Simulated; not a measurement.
The numbers below are computed, except where a source is named.
Species: Si2+. Configuration: [He] 2s2 2p5 3s2 3d1 (not the ground configuration). Code: a radial shooting solver on a logarithmic mesh with Libxc functionals. Model: scalar-relativistic Kohn-Sham, SOGGA, spin-polarised, spherical densities, finite nucleus; open shells are filled with parallel spins first; Fermi nuclear charge, rms radius 3.1224 fm.

X-ray form factor f0, the Fourier transform of the density (f0(0) = 12):

sin(theta)/lambda (1/angstrom),f0 (electrons)
0.05,11.698
0.1,10.933
0.15,9.991
0.2,9.088
0.25,8.313
0.3,7.670
0.4,6.653
0.5,5.800
0.6,5.009
0.8,3.637
1,2.667
1.25,1.960
1.5,1.598
2,1.268

Cost: the run behind this took 0.09 s (wall time) on one thread (processor not recorded).
